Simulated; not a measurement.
Reactions of BFH6OSi2 (`OB[SiH2][SiH2]F`).

Program: an electronic-structure code. Geometries: PBE0-D4/def2-TZVP. ΔE: electronic, gas phase. CBS: MP2 limit from def2 TZ/QZ plus the TZ coupled-cluster correction, frozen cores. This one scheme is used for every species. Elements past krypton have def2 core potentials. For Sn outer-core shells are correlated without core-valence functions, which leaves a few kJ/mol of doubt a bond. One conformer a species, not always the lowest.

| reaction | HF/CBS(def2) (kcal/mol) |
| --- | --- |
| `OB[SiH2][SiH2]F` + BH₃ → `B[SiH2]BO` + `F[SiH3]` | 2.1 |
| `OB[SiH2][SiH2]F` + `OCO[SiH2]O` → `OBOCO` + `O[SiH2][SiH2][SiH2]F` | -9.3 |
| `OB[SiH2][SiH2]F` + `BN[SiH](F)F` → `F[SiH2]N[SiH](F)F` + `B[SiH2]BO` | 15.0 |
| `OB[SiH2][SiH2]F` + `O[SiH](O)F` → `O[SiH](F)O[SiH2]F` + `OB[SiH3]` | -39.3 |
| `OB[SiH2][SiH2]F` + `[CH3][SnH3]` → `[CH3][SnH2][SiH2]F` + `OB[SiH3]` | -5.2 |
| `OB[SiH2][SiH2]F` + `O[SiH2]C=S` → `OBC=S` + `O[SiH2][SiH2][SiH2]F` | -7.7 |
| `OB[SiH2][SiH2]F` + `[CH3][AlH2]` → `[CH3][AlH][SiH2]F` + `OB[SiH3]` | -0.3 |
| `OB[SiH2][SiH2]F` + `N[SiH2]S` → `N[SiH2]S[SiH2]F` + `OB[SiH3]` | -19.7 |
| `OB[SiH2][SiH2]F` + CH₃OH → `CO[SiH2]F` + `OB[SiH3]` | -34.2 |
| `OB[SiH2][SiH2]F` + `C1[SiH2][SiH2]1` → `OB[SiH3]` + `F[SiH2][SiH]1C[SiH2]1` | -1.9 |

(1) Give the CCSD(T)/CBS values in the same order. (An estimate is asked.)

Largest T1 diagnostic: 0.016, for `B[SiH2]BO`.

## Answers

(1) Computed: 3.6, -7.4, 18.3, -29.9, -3.4, -4.4, 2.5, -17.6, -26.5, -0.9 kcal/mol.

Wall-clock times of runs on species here (4 to 12 atoms): PBE0-D4/def2-TZVP relaxation (24 runs), 2 s to 1.9 min each; PBE0-D4/def2-TZVP vibrational analysis (17 runs), 3.5 s to 2.6 min each. They ran on 2 to 4 threads of various AMD EPYC, Arm Neoverse and Intel Xeon processors (where recorded). Some hosts were shared, so the times are rough. The program was a development build.
